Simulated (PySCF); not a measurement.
A calculated (r2SCAN, PySCF 2.14, x2c-TZVPPall, scalar relativity by spin-free X2C-1e) atom or ion has these occupied shells.

| shell | electrons | orbital energy (eV) | rms radius, mean of both spins (bohr) |
| --- | --- | --- | --- |
| 1s α | 1 | -95620.0 | 0.0172 |
| 1s β | 1 | -95620.0 | 0.0172 |
| 2s β | 1 | -17378.6 | 0.0695 |
| 2s α | 1 | -17378.6 | 0.0695 |
| 2p α | 3 | -14870.8 | 0.0644 |
| 2p β | 3 | -14870.8 | 0.0644 |
| 3s β | 1 | -4269.7 | 0.177 |
| 3s α | 1 | -4269.7 | 0.177 |
| 3p α | 3 | -3551.5 | 0.181 |
| 3p β | 3 | -3551.5 | 0.181 |
| 3d α | 5 | -2811.0 | 0.165 |
| 3d β | 5 | -2811.0 | 0.165 |
| 4s β | 1 | -1029.4 | 0.386 |
| 4s α | 1 | -1029.4 | 0.386 |
| 4p β | 3 | -791.65 | 0.412 |
| 4p α | 3 | -791.65 | 0.412 |
| 4d β | 5 | -514.58 | 0.436 |
| 4d α | 5 | -514.58 | 0.436 |
| 4f α | 7 | -217.22 | 0.455 |
| 4f β | 7 | -217.21 | 0.455 |
| 5s α | 1 | -209.94 | 0.838 |
| 5s β | 1 | -209.87 | 0.838 |
| 5p α | 3 | -141.01 | 0.948 |
| 5p β | 3 | -141.01 | 0.948 |
| 5d β | 5 | -61.109 | 1.20 |
| 5d α | 5 | -61.021 | 1.20 |
| 6s β | 1 | -38.132 | 1.98 |
| 6p α | 3 | -24.655 | 2.47 |
| 6p β | 1 | -23.776 | 2.47 |

Q: Name the element and its charge.

A: At²⁺ (astatine, charge +2), in [Xe] 4f14 5d10 6s1 6p4, 6s spin antiparallel (an excited configuration).
